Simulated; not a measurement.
The numbers below are computed, except where a source is named.
Fm+, configuration [Rn] 5f12 7s1. Level of theory: scalar-relativistic Kohn-Sham, PBE, spin-unpolarised, spherical densities, point nucleus; hard spherical wall at 2.5 bohr (a radial shooting solver on a logarithmic mesh with Libxc functionals).

Unscreened Slater integrals over Kohn-Sham orbitals (hartree). Empty in this configuration: 6d.

F0(7s,7s): 0.56946
F0(7s,5f): 0.66198
G3(7s,5f): 0.090911
F0(7s,6p): 0.59416
G1(7s,6p): 0.097557
F0(7s,6s): 0.62569
G0(7s,6s): 0.060743
F0(7s,6d): 0.57130
G2(7s,6d): 0.15467
F0(5f,5f): 0.86408
F2(5f,5f): 0.43606
F4(5f,5f): 0.28574
F6(5f,5f): 0.20997
F0(5f,6p): 0.70732
F2(5f,6p): 0.32734
G2(5f,6p): 0.21112
G4(5f,6p): 0.16078
F0(5f,6s): 0.77734
G3(5f,6s): 0.24926
F0(5f,6d): 0.65893
F2(5f,6d): 0.27923
F4(5f,6d): 0.16550
G1(5f,6d): 0.14718
G3(5f,6d): 0.12893
G5(5f,6d): 0.10358
F0(6p,6p): 0.63848
F2(6p,6p): 0.36866
F0(6p,6s): 0.67520
G1(6p,6s): 0.43714
F0(6p,6d): 0.60665
F2(6p,6d): 0.34371
G1(6p,6d): 0.39762
G3(6p,6d): 0.26729
F0(6s,6s): 0.72771
F0(6s,6d): 0.63319
G2(6s,6d): 0.23817
F0(6d,6d): 0.58347
F2(6d,6d): 0.34157
F4(6d,6d): 0.24707

Derived for the open shells (J is the average intra-shell exchange parameter used in DFT+U). 5f: F4/F2 = 0.655, F6/F2 = 0.482, J = (286 F2 + 195 F4 + 250 F6)/6435 = 0.03620 hartree.

Cost: the run behind this needed 0.25 s of wall time on one thread (processor not recorded).
